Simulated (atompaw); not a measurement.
# Building the PAW (atompaw) potential for Tc (PBE, scalar-relativistic).

atompaw 4.2.0.5 input, output lines left out:

```
Tc 43
GGA-PBE scalarrelativistic loggrid 1500 logderivrange -2 5 176
5 5 4 0 0 0
5 1 0
4 2 5
0 0 0
c
c
c
c
v
c
c
c
v
c
v
2
2.85 2.25 1.90 1.80
y
0.7
n
y
0.85
n
y
1.55
n
custom rrkj vanderbiltortho besselshape
3 0 troulliermartins
2.85
2.85
2.85
2.85
1.90
1.90
```

All-electron outer shells of the reference configuration (PBE, scalar-relativistic, ld1.x):

```json
{"shell": "4s", "level (eV)": "-73.38", "outermost node (bohr)": "0.50", "outermost maximum (bohr)": "0.95"}
{"shell": "4p", "level (eV)": "-45.34", "outermost node (bohr)": "0.51", "outermost maximum (bohr)": "1.03"}
{"shell": "4d", "level (eV)": "-6.66", "outermost node (bohr)": "0.50", "outermost maximum (bohr)": "1.27"}
{"shell": "5s", "level (eV)": "-5.04", "outermost node (bohr)": "1.28", "outermost maximum (bohr)": "2.72"}
{"shell": "5p", "level (eV)": "-1.40", "outermost node (bohr)": "1.45", "outermost maximum (bohr)": "3.67"}
```

(1) Estimate the cutoffs (Ry, on a coarse ladder) from which the occupation-weighted sum of valence levels, in a spherical-Bessel basis at the reference potential, stays within 10 and 1 mRy of its value at 400 Ry.

(2) Does the potential have ghost states?

(3) Is the overlap operator S = 1 + Σ q|β⟩⟨β| positive definite (Bessel basis up to 400 Ry)?

(4) Which valence shell sets the plane-wave cutoff?

Results:

(1) 30 Ry and 45 Ry.

(2) Ghost states, extra bound levels that the all-electron valence spectrum of the same l lacks: s at -287.9 eV, p at -50.9 eV. A true bound ghost makes a file unfit for plane-wave use.

(3) Yes: its lowest eigenvalue is 0.13 (s channel).

(4) 4d: its level needs 30 Ry to come within 1 mRy, against 6 Ry for 5s.

Timing: the atompaw run behind this took 13 s on one thread (processor not recorded).
